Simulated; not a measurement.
Po60+, configuration [Ar] 3d6. Method: Dirac Kohn-Sham, BLYP, spin-unpolarised, spherical densities, finite nucleus; open shells fill j = l - 1/2 first; Fermi nuclear charge, rms radius 5.5628 fm; computed with a radial shooting solver on a logarithmic mesh with Libxc functionals.

Radial electron density D(r) = 4 pi r^2 rho(r):

```
   r/bohr * D(r) (the largest magnitude, 151, reaches the edge; | marks zero)
0.0007413 |  *
  0.00092 |    *
 0.001142 |     *
 0.001417 |       *
 0.001759 |          *
 0.002183 |              *
 0.002731 |                  *
 0.003389 |                       *
 0.004207 |                            *
 0.005221 |                                  *
 0.006479 |                                       *
 0.008042 |                                           *
 0.009981 |                                            *
  0.01239 |                                           *
  0.01537 |                                         *
  0.01908 |                                       *
  0.02368 |                                       *
  0.02939 |                                           *
  0.03677 |                                                  *
  0.04563 |                                                      *
  0.05664 |                                                   *
  0.07029 |                                         *
  0.08724 |                                  *
   0.1083 |                                   *
   0.1344 |                                      *
   0.1668 |                                 *
    0.207 |                   *
   0.2569 |      *
   0.3188 | *
   0.3957 *
   0.4911 *
```

D(r) has 3 maxima, at r = 0.0103, 0.0464, 0.135 bohr, and minima at 0.0208, 0.0953 bohr, inside which lie 2.05, 11.23 electrons.

Time and hardware: the calculation behind this took 0.07 s (wall time) on one thread (processor not recorded).
